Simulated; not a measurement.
Results of a calculation; reference values are marked as such.
Nd V, configuration [Xe] 4f2. Level of theory: Dirac Kohn-Sham, LDA (Slater exchange, Perdew-Wang correlation), spin-unpolarised, spherical densities, point nucleus; open shells fill j = l - 1/2 first (a radial shooting solver on a logarithmic mesh with Libxc functionals).

Normalised radial functions P(r) = r R(r) (large component), r in bohr:

r	5s1/2	5p1/2	4f7/2
0.0022	0.0741	0.0065	0.0000
0.003336	0.0997	0.0113	0.0000
0.005056	0.1284	0.0202	0.0000
0.007665	0.1537	0.0365	0.0000
0.01153	0.1615	0.0644	0.0000
0.01747	0.1290	0.1101	0.0002
0.02649	0.0308	0.1724	0.0007
0.04015	-0.1279	0.2280	0.0030
0.06086	-0.2546	0.2116	0.0122
0.09226	-0.1662	0.0393	0.0437
0.1399	0.1857	-0.2456	0.1340
0.2103	0.3713	-0.3138	0.3324
0.3188	-0.0933	0.1156	0.6603
0.4833	-0.5589	0.5098	0.9772
0.7326	0.0650	0.0194	1.0351
1.111	0.9407	-0.8093	0.7786
1.684	0.8010	-0.8519	0.4043
2.552	0.2346	-0.3325	0.1277
3.838	0.0210	-0.0448	0.0193

5s1/2: eigenvalue -83.174 eV, 4 radial nodes at r = 0.0290, 0.115, 0.301, 0.714 bohr, <r> = 1.40 bohr, 90 % of the charge inside 1.99 bohr. 5p1/2: eigenvalue -65.385 eV, 3 radial nodes at r = 0.0981, 0.293, 0.739 bohr, <r> = 1.53 bohr, 90 % of the charge inside 2.20 bohr. 4f7/2 (empty): eigenvalue -49.811 eV, 0 radial nodes, <r> = 0.903 bohr, 90 % of the charge inside 1.50 bohr.

Cost: the run behind this took 0.16 s on one thread (processor not recorded).
